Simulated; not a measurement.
Task: Species: Np LXXXI. Configuration: [Ne] 3s2 3p1. Method: scalar-relativistic Kohn-Sham, BLYP, spin-polarised, spherical densities, finite nucleus; open shells are filled with parallel spins first (spin-orbit coupling, left out, can overturn this in heavy ions); Fermi nuclear charge, rms radius 5.7436 fm; computed with a radial shooting solver on a logarithmic mesh with Libxc functionals. Some entries of the table are withheld. Estimate them.

| orbital | occ. | eigenvalue (eV) | <r^2> (bohr^2) | r(max) (bohr) |
|---|---|---|---|---|
| 1s up | 1 | -126910.8 | 0.0002537 | 0.007970 |
| 1s down | 1 | -126905.4 | 0.0002537 | 0.007970 |
| 2s up | 1 | -29865.86 | (1) | 0.04725 |
| 2s down | 1 | -29861.55 | (2) | 0.04725 |
| 2p up | 3 | -26061.77 | (3) | 0.04036 |
| 2p down | 3 | -26055.98 | (4) | 0.04037 |
| 3s up | 1 | -12137.18 | 0.02100 | 0.1286 |
| 3s down | 1 | -12115.82 | 0.02100 | 0.1285 |
| 3p up | 1 | -11039.81 | 0.02166 | 0.1295 |
| 3p down | 0 | -11018.65 | 0.02167 | 0.1295 |

Result: 
(1) 2s up <r^2> (bohr^2): 0.003702
(2) 2s down <r^2> (bohr^2): 0.003701
(3) 2p up <r^2> (bohr^2): 0.003294
(4) 2p down <r^2> (bohr^2): 0.003293

Time and hardware: the calculation behind this took 0.11 s (wall time) on one thread (processor not recorded).
